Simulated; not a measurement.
Start from `BOC([SiH3])[SiH3]` and change one atom or group to get `BOC[SiH3]`.

PBE0-D4/def2-TZVP geometries, multiplicity 1. Each molecule was computed in one conformer, which needn't be the lowest.

```
                                        property  `BOC([SiH3])[SiH3]`
size of the dipole moment (B3LYP/def2-TZVPP) / D                 1.27
            HOMO–LUMO gap (PBE0/def2-TZVPP) / eV                 7.60
  zero-point energy (PBE0-D4/def2-TZVP) / kJ/mol                244.2
  size of the dipole moment (PBE/def2-TZVPP) / D                 1.26
               HOMO energy (PBE/def2-TZVPP) / eV                -6.99
             HOMO–LUMO gap (PBE/def2-TZVPP) / eV                 5.41
```

(1) What does the change do to each property? (An estimate is asked.)

## Answers

(1) The program gave:
```json
{"property": "size of the dipole moment (B3LYP/def2-TZVPP) / D", "`BOC[SiH3]`": "1.48", "shift": "0.21"}
{"property": "HOMO–LUMO gap (PBE0/def2-TZVPP) / eV", "`BOC[SiH3]`": "8.06", "shift": "0.46"}
{"property": "zero-point energy (PBE0-D4/def2-TZVP) / kJ/mol", "`BOC[SiH3]`": "206.1", "shift": "-38.1"}
{"property": "size of the dipole moment (PBE/def2-TZVPP) / D", "`BOC[SiH3]`": "1.49", "shift": "0.23"}
{"property": "HOMO energy (PBE/def2-TZVPP) / eV", "`BOC[SiH3]`": "-7.19", "shift": "-0.20"}
{"property": "HOMO–LUMO gap (PBE/def2-TZVPP) / eV", "`BOC[SiH3]`": "5.73", "shift": "0.32"}
```

With PBE0 the HOMO falls by 0.34 eV and the LUMO rises by 0.11 eV, so the gap widens by about 0.45 eV. PBE moves the HOMO by -0.20 eV and ωB97M-V by -0.42 eV. The zero-point energy changes by -38.1 kJ/mol with -9 modes. Dipoles are sizes alone; their direction can turn.

B3LYP here is the variant with VWN-RPA as its local correlation; programs differ in this.

Positive LUMOs are unbound, so they and the gaps depend on the basis.

Wall-clock times of runs on species here (11 to 14 atoms): PBE0-D4/def2-TZVPP single point (2 runs), 3.6 to 4.6 s each; B97M-V/def2-TZVPP single point (2 runs), 13 s each; wB97M-V/def2-TZVPP single point (2 runs), 14 to 16 s each; PBE0-D4/def2-TZVP relaxation (2 runs), 33 to 38 s each; PBE0-D4/def2-TZVP vibrational analysis (2 runs), 2.8 to 3.8 min each. They ran on 2 to 4 threads of Arm Neoverse V1 or Arm Neoverse V2. The hosts were shared, so the times are rough. The program was a development build.
